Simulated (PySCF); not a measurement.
Species: CH6B2FN.
Z-matrix (Å and degrees, GFN2-xTB geometry), rows numbered from 1:
```
B 
N   1  1.4103
C   2  1.4640  1  118.76
B   2  1.4147  1  122.51  3   179.35
F   4  1.3284  2  119.14  1   179.73
H   1  1.1701  2  119.27  3     1.06
H   1  1.1667  2  118.92  3  -179.11
H   3  1.0881  2  110.46  1  -166.30
H   3  1.0916  2  110.00  1    73.78
H   3  1.0890  2  110.07  1   -45.80
H   4  1.1682  2  123.38  1     0.01
```

The closed-shell ground state was solved at several levels (PySCF, density fitting, gas phase, non-relativistic).

| level | basis functions | total energy (Eh) | HOMO (eV) | LUMO (eV) | gap (eV) | dipole (D) |
| --- | --- | --- | --- | --- | --- | --- |
| PBE0/pcSseg-1 | 115 | -245.8114 | -8.74 | -0.94 | 7.80 | 1.27 |
| B3LYP/pcJ-1 | 195 | -246.1458 | -8.50 | -1.16 | 7.34 | 1.25 |

Q: What might CAM-B3LYP/def2-SVPD (151 basis functions) give for the same quantities?

A: Total energy -245.8446 Eh, HOMO -10.15 eV, LUMO 0.11 eV, gap 10.26 eV, dipole 1.22 D.

Q: Over all these levels, which gives the widest orbital gap and which the narrowest?

A: CAM-B3LYP/def2-SVPD (range-separated hybrid) has the widest, 10.26 eV, and B3LYP/pcJ-1 (global hybrid, 20 % exact exchange) the narrowest, 7.34 eV. Functional and basis both differ between the two, so the spread mixes both effects.

Q: How far do the dipole and the HOMO energy spread over the levels?

A: The dipole runs from 1.22 to 1.27 D (mean 1.25 D) and the HOMO from -10.15 to -8.50 eV.

One conformer stands for the species.

Wall time of the runs with 11 atoms in the input: PBE0/pcSseg-1 NMR shielding, 22 s; TDDFT CAM-B3LYP/def2-SVPD, 34 s; B3LYP/pcJ-1 indirect spin-spin coupling, 45 s. They ran on one thread of Intel Xeon at 2.5 GHz. The times give a sense of scale, and aren't a controlled comparison. The hosts were shared with other jobs.
